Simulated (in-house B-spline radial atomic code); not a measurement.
Levels of two electrons outside the [Ar] 3d10 core along the 30-electron series, above the ground level 4s2 J0; labels give the leading configuration and J, and a prime marks the next level of the same label. Computed with a B-spline radial code for spherical atoms: configuration interaction with many-body perturbation theory for the core, Breit and QED.

| ion | Z | first ionisation energy (eV) | excitation of 4p2 J2 (eV) | core correlation Breit and QED part of 4p2 J2 (eV) | excitation of 4s4p J2 (eV) | core correlation Breit and QED part of 4s4p J2 (eV) | excitation of 4s4p J0 (eV) | core correlation Breit and QED part of 4s4p J0 (eV) | excitation of 4s4p J1 (eV) | core correlation Breit and QED part of 4s4p J1 (eV) |
| --- | --- | --- | --- | --- | --- | --- | --- | --- | --- | --- |
| Th60+ | 90 | 4234.0 | 561.7 | -3.694 | 409.64 | -2.5696 | 125.45 | 0.02617 | 135.63 | -0.481 |
| Pa61+ | 91 | 4373.8 | 585.14 | -3.8918 | 429.88 | -2.7511 | 128.2 | 0.022531 | 138.58 | -0.49545 |
| U62+ | 92 | ? | ? | ? | ? | ? | ? | ? | ? | ? |
| Np63+ | 93 | 4662.0 | 634.77 | -4.3058 | 473.14 | -3.1386 | 133.67 | 0.02216 | 144.48 | -0.5179 |
| Pu64+ | 94 | 4810.4 | 660.95 | -4.5193 | 496.2 | -3.3443 | 136.36 | 0.027986 | 147.38 | -0.52337 |
| Am65+ | 95 | 4961.9 | 688.45 | -4.7463 | 520.44 | -3.563 | 139.16 | 0.033358 | 150.4 | -0.52954 |
| Cm66+ | 96 | 5116.6 | 717.31 | -4.9872 | 545.93 | -3.7953 | 142.08 | 0.038565 | 153.53 | -0.53614 |
| Bk67+ | 97 | 5274.4 | 747.22 | -5.2331 | 572.53 | -4.0362 | 144.95 | 0.047857 | 156.62 | -0.53887 |
| Cf68+ | 98 | 5435.4 | 778.35 | -5.4858 | 600.34 | -4.2881 | 147.81 | 0.061801 | 159.7 | -0.53722 |
| Es69+ | 99 | 5599.7 | 810.84 | -5.7485 | 629.48 | -4.5527 | 150.71 | 0.078761 | 162.82 | -0.53284 |
| Fm70+ | 100 | 5767.3 | 844.65 | -6.0164 | 659.96 | -4.8273 | 153.59 | 0.10113 | 165.92 | -0.52336 |
| Md71+ | 101 | 5938.3 | 879.97 | -6.297 | 691.91 | -5.1172 | 156.52 | 0.12655 | 169.07 | -0.51116 |
| No72+ | 102 | ? | ? | ? | ? | ? | ? | ? | ? | ? |
| Lr73+ | 103 | ? | ? | ? | ? | ? | ? | ? | ? | ? |
| Rf74+ | 104 | 6472.7 | 995.1 | -7.1841 | 796.98 | -6.0642 | 165.21 | 0.23807 | 178.44 | -0.44152 |

(1) Fill in the row of U62+.

(2) Fill in the row of No72+.

(3) Fill in the row of Lr73+.

Results:

(1) first ionisation energy (eV): 4516.3; excitation of 4p2 J2 (eV): 609.27; core correlation Breit and QED part of 4p2 J2 (eV): -4.0905; excitation of 4s4p J2 (eV): 450.93; core correlation Breit and QED part of 4s4p J2 (eV): -2.9376; excitation of 4s4p J0 (eV): 130.84; core correlation Breit and QED part of 4s4p J0 (eV): 0.02344; excitation of 4s4p J1 (eV): 141.44; core correlation Breit and QED part of 4s4p J1 (eV): -0.50546.

(2) first ionisation energy (eV): 6112.9; excitation of 4p2 J2 (eV): 916.8; core correlation Breit and QED part of 4p2 J2 (eV): -6.5866; excitation of 4s4p J2 (eV): 725.36; core correlation Breit and QED part of 4s4p J2 (eV): -5.4206; excitation of 4s4p J0 (eV): 159.45; core correlation Breit and QED part of 4s4p J0 (eV): 0.15681; excitation of 4s4p J1 (eV): 172.22; core correlation Breit and QED part of 4s4p J1 (eV): -0.49448.

(3) first ionisation energy (eV): 6291.0; excitation of 4p2 J2 (eV): 955.06; core correlation Breit and QED part of 4p2 J2 (eV): -6.8779; excitation of 4s4p J2 (eV): 760.3; core correlation Breit and QED part of 4s4p J2 (eV): -5.7335; excitation of 4s4p J0 (eV): 162.3; core correlation Breit and QED part of 4s4p J0 (eV): 0.19581; excitation of 4s4p J1 (eV): 175.3; core correlation Breit and QED part of 4s4p J1 (eV): -0.46942.

Time and hardware: 15 timed runs behind this took 43 s to 2.7 min of wall time each (median 87 s), on one thread of Arm Neoverse V1 (where recorded). Some hosts were shared with other jobs.
